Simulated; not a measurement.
Candidate structures and what became of them. F2H6Si3, drawn as F[SiH2][Si@@H](F)[SiH3]. Multiplicity 1 throughout.

Start A:

```xyz
11

F      1.5176    -1.7147     1.9969
Si     1.5782    -0.5439     0.7851
Si    -0.2225    -0.7355    -0.5200
F     -1.1906    -1.9980     0.0383
Si    -1.3768     1.1740    -0.4540
H      1.5954     0.7934     1.3958
H      2.7916    -0.7342    -0.0232
H      0.1977    -1.0096    -1.9021
H     -2.5644     1.0530    -1.3123
H     -0.5296     2.2755    -0.9343
H     -1.7967     1.4400     0.9298
```
Charge 0, spin multiplicity 1.

The numbers are results of PBE0/def2-TZVP, restricted as run, not measurements.

```
                                                               start                                                                                          first stationary point                                  final structure  point group; torsions F1-Si2-Si3-Si5, Si2-Si3-Si5-H9 (°)  ΔE (kcal/mol)
-  -----------------------------------------------------------------  --------------------------------------------------------------------------------------------------------------  -----------------------------------------------  --------------------------------------------------------  -------------
A   torsions set: F1-Si2-Si3-Si5 = 120 deg, Si2-Si3-Si5-H9 = 180 deg  first-order saddle (C1; mode on H/F; against the end: another conformation, F–Si–Si–F torsions 1° against 76°)                                       same bonds                                               C1; 47, 177            0.0
B   torsions set: F1-Si2-Si3-Si5 = 180 deg, Si2-Si3-Si5-H9 = 180 deg                                                                                                         minimum                                       same bonds                                            C1; -170, -178            0.2
C     torsions set: F1-Si2-Si3-Si5 = 180 deg, Si2-Si3-Si5-H9 = 0 deg                                                                                                         minimum                                       same bonds                                             C1; -170, -56            0.2
D  torsions set: F1-Si2-Si3-Si5 = -60 deg, Si2-Si3-Si5-H9 = -120 deg                                                                                                         minimum                                       same bonds                                             C1; -56, -178            0.3
E                                force-field geometry of the drawing                                                                                                         minimum                                       same bonds                                               C1; 47, -62            0.0
F  torsions set: F1-Si2-Si3-Si5 = -120 deg, Si2-Si3-Si5-H9 = 120 deg                                                                                                         minimum                                       same bonds                                              C1; -171, 63            0.2
G                               flat 2D drawing with 0.05 A of noise                                                                                                         minimum  same bonds, stereoisomer F[SiH2][Si@H](F)[SiH3]                                              C1; 171, 177            0.2
```

A symmetric start tends to keep its symmetry and may stop on a saddle point; such points were followed down their imaginary modes. ΔE is the electronic energy of the final structure above the lowest one found. Bonds are judged by distance (1.2 times the sum of covalent radii, 1.32 for bridging hydrogen, 1.5 where pieces are held stiffly; atoms across a flat four-ring of two O, N, S or halogen bridges, and doubly bridged s-block atoms, are not joined). A few starts can't show that the lowest structure is among them.
